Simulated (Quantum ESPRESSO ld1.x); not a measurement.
Results of a calculation; reference values are marked as such.
U XLVII, 46 electrons, occupied as [Kr] 4d10. Code: ld1.x of Quantum ESPRESSO 7.5. Model: scalar-relativistic Kohn-Sham, LDA (Slater exchange, Perdew-Zunger correlation), spin-polarised, spherical densities, point nucleus.

Unscreened Slater integrals over Kohn-Sham orbitals (cm^-1). They are taken over the spin-up orbitals.

\begin{tabular}{lr}
integral & value \\ \hline
F0(4d,4d) & 618190 \\
F2(4d,4d) & 314410 \\
F4(4d,4d) & 214110 \\
F0(4d,4p) & 617380 \\
F2(4d,4p) & 315520 \\
G1(4d,4p) & 392440 \\
G3(4d,4p) & 251350 \\
F0(4d,4s) & 633530 \\
G2(4d,4s) & 315480 \\
F0(4d,3d) & 792690 \\
F2(4d,3d) & 234630 \\
F4(4d,3d) & 118010 \\
G0(4d,3d) & 73599 \\
G2(4d,3d) & 94672 \\
G4(4d,3d) & 74872 \\
F0(4p,4p) & 618370 \\
F2(4p,4p) & 321220 \\
F0(4p,4s) & 634120 \\
G1(4p,4s) & 424380 \\
F0(4p,3d) & 784450 \\
F2(4p,3d) & 224830 \\
G1(4p,3d) & 72065 \\
G3(4p,3d) & 73145 \\
F0(4s,4s) & 651920 \\
F0(4s,3d) & 815730 \\
G2(4s,3d) & 78864 \\
F0(3d,3d) & 1450400 \\
F2(3d,3d) & 742270 \\
F4(3d,3d) & 478340 \\
\end{tabular}

The calculation behind this took 0.86 s (wall time) on one thread (processor not recorded).
